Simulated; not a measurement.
Ra78+, configuration [Ne].

Calculated with a radial shooting solver on a logarithmic mesh with Libxc functionals: scalar-relativistic Kohn-Sham, PBE, spin-polarised, spherical densities, finite nucleus; Fermi nuclear charge, rms radius 5.7211 fm.

Energy parts (eV):
part                       energy
total                  -444291.24
kinetic                 539487.75
electron-nucleus      -1006351.91
Hartree                  27225.00
exchange-correlation     -4652.08

Orbitals (lengths in bohr, moments of r in powers of bohr; <r^-3> diverges for s and p1/2):
\begin{tabular}{lrrrr}
orbital & occ. & eigenvalue (eV) & <r^-3> & <1/r> \\ \hline
1s & 2 & -111959.8 & - & 113.6 \\
2s & 2 & -26530.28 & - & 27.12 \\
2p & 6 & -23572.86 & 40780 & 23.17 \\
\end{tabular}

The highest occupied level is 2p at -23573 eV. Summed over all electrons, <r^2> = 0.03168 bohr^2, which gives a Langevin (diamagnetic) susceptibility term of -0.0251 x 10^-6 cm^3/mol. For comparison, the ionisation energy in NIST's Atomic Spectra Database is 22900 eV (theoretical). In exact Kohn-Sham theory the highest level is minus the ionisation energy, but local and semilocal functionals leave it too shallow, through self-interaction and a potential that decays too fast; potentials with the right tail come closer.

Beside tabulated values, note that scalar-relativistic runs lack spin-orbit coupling.

Run time: the run behind this took 0.08 s of wall time on one thread (processor not recorded).
